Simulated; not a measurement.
Ac2+, configuration [Rn] 7s1 (the NIST ground configuration).

Calculated with a radial shooting solver on a logarithmic mesh with Libxc functionals: Dirac Kohn-Sham, BLYP, spin-unpolarised, spherical densities, finite nucleus; Fermi nuclear charge, rms radius 5.6697 fm.

Energy parts (hartree):
total: -25774.0777
kinetic: 31004.1100
electron-nucleus: -65967.9664
Hartree: 9640.9839
exchange-correlation: -451.2052

Orbitals (lengths in bohr, moments of r in powers of bohr; r(max) is where P^2 peaks; r(90%) holds 90 % of the orbital's charge):
| orbital | occ. | eigenvalue (hartree) | <r> | <r^2> | r(max) | r(90%) | small-component weight |
|---|---|---|---|---|---|---|---|
| 1s1/2 | 2 | -3924.089 | 0.01434 | 0.0002874 | 0.008617 | 0.0265 | 1.18e-01 |
| 2s1/2 | 2 | -724.1410 | 0.05946 | 0.004257 | 0.05105 | 0.0938 | 2.76e-02 |
| 2p1/2 | 2 | -698.1238 | 0.04832 | 0.002950 | 0.03671 | 0.0815 | 2.78e-02 |
| 2p3/2 | 4 | -578.6779 | 0.05814 | 0.004120 | 0.04526 | 0.0945 | 2.38e-02 |
| 3s1/2 | 2 | -180.9178 | 0.1547 | 0.02752 | 0.1439 | 0.228 | 9.42e-03 |
| 3p1/2 | 2 | -168.9695 | 0.1455 | 0.02479 | 0.1334 | 0.220 | 9.38e-03 |
| 3p3/2 | 4 | -141.6975 | 0.1632 | 0.03097 | 0.1504 | 0.244 | 8.22e-03 |
| 3d3/2 | 4 | -122.3187 | 0.1410 | 0.02334 | 0.1160 | 0.219 | 8.11e-03 |
| 3d5/2 | 6 | -116.6909 | 0.1463 | 0.02500 | 0.1206 | 0.226 | 7.81e-03 |
| 4s1/2 | 2 | -45.31115 | 0.3376 | 0.1288 | 0.3210 | 0.484 | 3.37e-03 |
| 4p1/2 | 2 | -39.96052 | 0.3365 | 0.1290 | 0.3172 | 0.488 | 3.27e-03 |
| 4p3/2 | 4 | -32.97368 | 0.3724 | 0.1576 | 0.3507 | 0.538 | 2.82e-03 |
| 4d3/2 | 4 | -24.32380 | 0.3710 | 0.1587 | 0.3392 | 0.551 | 2.61e-03 |
| 4d5/2 | 6 | -23.02839 | 0.3820 | 0.1680 | 0.3491 | 0.566 | 2.50e-03 |
| 4f5/2 | 6 | -11.69225 | 0.3761 | 0.1666 | 0.2999 | 0.587 | 2.16e-03 |
| 4f7/2 | 8 | -11.36601 | 0.3817 | 0.1714 | 0.3042 | 0.595 | 2.11e-03 |
| 5s1/2 | 2 | -10.11033 | 0.7149 | 0.5716 | 0.6751 | 1.01 | 1.04e-03 |
| 5p1/2 | 2 | -8.09198 | 0.7478 | 0.6282 | 0.6975 | 1.07 | 9.46e-04 |
| 5p3/2 | 4 | -6.52234 | 0.8280 | 0.7698 | 0.7698 | 1.18 | 7.97e-04 |
| 5d3/2 | 4 | -3.57136 | 0.9449 | 1.015 | 0.8439 | 1.38 | 6.11e-04 |
| 5d5/2 | 6 | -3.34422 | 0.9744 | 1.080 | 0.8686 | 1.43 | 5.79e-04 |
| 6s1/2 | 2 | -1.98558 | 1.596 | 2.844 | 1.463 | 2.27 | 2.45e-04 |
| 6p1/2 | 2 | -1.42078 | 1.790 | 3.597 | 1.607 | 2.57 | 1.94e-04 |
| 6p3/2 | 4 | -1.16642 | 2.012 | 4.542 | 1.798 | 2.89 | 1.54e-04 |
| 7s1/2 | 1 | -0.53883 | 3.710 | 15.29 | 3.411 | 5.25 | 4.96e-05 |

The highest occupied level is 7s1/2 at -14.662 eV. For comparison, the ionisation energy in NIST's Atomic Spectra Database is 17.44 eV (semi-empirical). In exact Kohn-Sham theory the highest level is minus the ionisation energy, but local and semilocal functionals leave it too shallow, through self-interaction and a potential that decays too fast; potentials with the right tail come closer. Summed over all electrons, <r^2> = 68.03 bohr^2, which gives a Langevin (diamagnetic) susceptibility term of -53.9 x 10^-6 cm^3/mol.

Beside tabulated values, note that spin-unpolarised runs miss the spin-polarisation part of the exchange energy of open shells.

The run behind this took 0.2 s (wall time) on one thread (processor not recorded).
